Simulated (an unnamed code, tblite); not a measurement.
Cost and result up the ladder for GaCl2(tBu) (C4H9Cl2Ga) (16 atoms). Total charge 0; singlet. Geometry: PBE0-D4/def2-SVP.

Cartesian coordinates in Å:
```
Ga -1.1671 1.1063 -1.0135
Cl -2.1589 0.4904 -2.8219
Cl -1.5762 3.1377 -0.4272
C 0.0414 -0.0606 0.0357
C 1.4435 0.5469 -0.0440
C 0.0262 -1.4684 -0.5530
C -0.4501 -0.0671 1.4835
H 2.1460 -0.0575 0.5593
H 1.8338 0.5638 -1.0745
H 1.4747 1.5753 0.3499
H 0.3539 -1.4838 -1.6039
H -0.9752 -1.9247 -0.5132
H 0.7107 -2.1217 0.0186
H -1.4549 -0.5090 1.5807
H -0.4812 0.9451 1.9165
H 0.2335 -0.6728 2.1069
```

The unnamed code on 4 threads of Intel Xeon on a shared host; xTB runs through tblite. Times are rough, summed over both states, and most runs start from the orbitals of an earlier one. PBE0-D4/def2-TZVP serves as the yardstick here, not as an exact answer. The other state is a triplet.

The xTB rows come from tblite. HOMO above LUMO, or a gap near zero within one spin, warns that the state may not be the lowest or that an electron is smeared out.

xTB has no spin-polarisation term.

| level | functions | wall time | vertical triplet (eV) | difference from PBE0-D4/def2-TZVP (eV) | remarks |
| --- | --- | --- | --- | --- | --- |
| GFN2-xTB | 52 | – | 3.83 | -1.14 | – |
| GFN1-xTB | 61 | – | 5.23 | 0.27 | – |
| PBE-D4/def2-TZVP | 300 | 31 s | 4.68 | -0.29 | gap within one spin near zero (triplet) |
| r2SCAN-D4/def2-TZVP | 300 | 53 s | 4.71 | -0.26 | – |
| PBE0-D4/def2-TZVP (with forces) | 300 | 1.9 min | 4.96 | 0.00 | – |
